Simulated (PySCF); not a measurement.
Br3Ge, charge +1, singlet, geometry from GFN2-xTB (a state made from the parent by changing its charge), with bond 3-2 at 1.6 times its length. Base run: DF-HF/6-31G in PySCF.

The PySCF input:
```python
from pyscf import gto, scf

mol = gto.M(
    atom='''
Br    2.15381486   -0.76656861    0.03488864
Ge    0.00000000    0.00000000    0.00000000
Br   -2.78566731   -2.37130922   -0.00487403
Br   -0.41277279    2.24863687   -0.03184237
''',
    basis='6-31g',
    charge=1,
    verbose=4,
)

mf = scf.RHF(mol)
mf = mf.density_fit(auxbasis='def2-universal-jkfit')
mf.kernel()
```

Variants of this job, named by their change:

```csv
change,ΔE vs base (µEh),SCF cycles,outcome
base,0.0,14,converged
init_guess = 1e,-,50,not converged
conv_tol = 1e-6,0.0,11,converged
diis_space = 4,0.0,15,converged
DIIS = ADIIS,0.0,21,converged
solver = newton; init_guess = 1e,0.0,-,converged
level_shift = 0.5 (with mf.max_cycle = 100),0.0,30,converged
init_guess = atom,0.0,14,converged
level_shift = 0.1 (with mf.max_cycle = 100),0.0,13,converged
diis_space = 2,0.0,20,converged
diis_space = 12,0.0,14,converged
diis = off; damp = 0.3 (with mf.diis_start_cycle = 200; with mf.max_cycle = 150),0.0,22,converged
conv_tol_grad = 1e-7,0.0,18,converged
```
